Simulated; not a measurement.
def2 core potentials replace the inner electrons of Sn.

Species: football cage [(HSn)11(methylSn)O14(OH)6]2+, five-coordinate site (charge 2, multiplicity 1).

Give a relaxed geometry from PBE-D3(BJ)/def2-SVP run with an electronic-structure code.

Several could match; the one computed here: the end point of this relaxation, one of several conformers.
Cartesian coordinates (Å) in one orientation:
```xyz
53

Sn     2.967     0.000    -0.163
Sn     1.297     2.816     0.261
Sn    -1.959     2.825    -0.215
Sn    -3.594     0.000     0.199
Sn    -1.959    -2.825    -0.212
Sn     1.297    -2.816     0.263
O      2.244     1.327     1.364
O     -0.491     2.899     1.330
O     -2.789     1.574     1.302
O     -2.788    -1.572     1.304
O     -0.491    -2.898     1.333
O      2.243    -1.326     1.365
Sn     1.607     0.002     2.929
Sn    -1.350     1.706     2.902
Sn    -1.350    -1.703     2.904
O     -0.357     0.001     2.098
O      0.556     1.617     3.902
O     -2.239     0.002     3.879
O      0.554    -1.609     3.908
O      2.119     1.573    -1.256
O     -0.176     2.902    -1.289
O     -2.897     1.327    -1.322
O     -2.897    -1.329    -1.321
O     -0.176    -2.904    -1.286
O      2.120    -1.575    -1.255
Sn     0.693     1.701    -2.852
Sn    -2.262    -0.002    -2.893
Sn     0.693    -1.704    -2.850
O     -0.306    -0.001    -2.047
O     -1.199     1.587    -3.892
O     -1.199    -1.591    -3.891
O      1.652    -0.002    -3.782
H      2.138     4.297     0.410
H     -2.813     4.298    -0.365
H     -5.299     0.000     0.315
H     -2.812    -4.299    -0.360
H      2.138    -4.297     0.414
H      3.013     0.002     3.916
H     -2.076     2.939     3.851
H     -2.075    -2.935     3.853
H      0.894     2.217     4.594
H     -2.966     0.002     4.531
H      0.902    -2.225     4.581
H      1.400     2.933    -3.816
H     -3.680    -0.002    -3.862
H      1.400    -2.937    -3.813
H     -1.587     2.265    -4.479
H     -1.587    -2.270    -4.477
H      2.033    -0.003    -4.681
C      5.096     0.003    -0.313
H      5.468    -0.984     0.020
H      5.483     0.808     0.338
H      5.365     0.189    -1.369
```
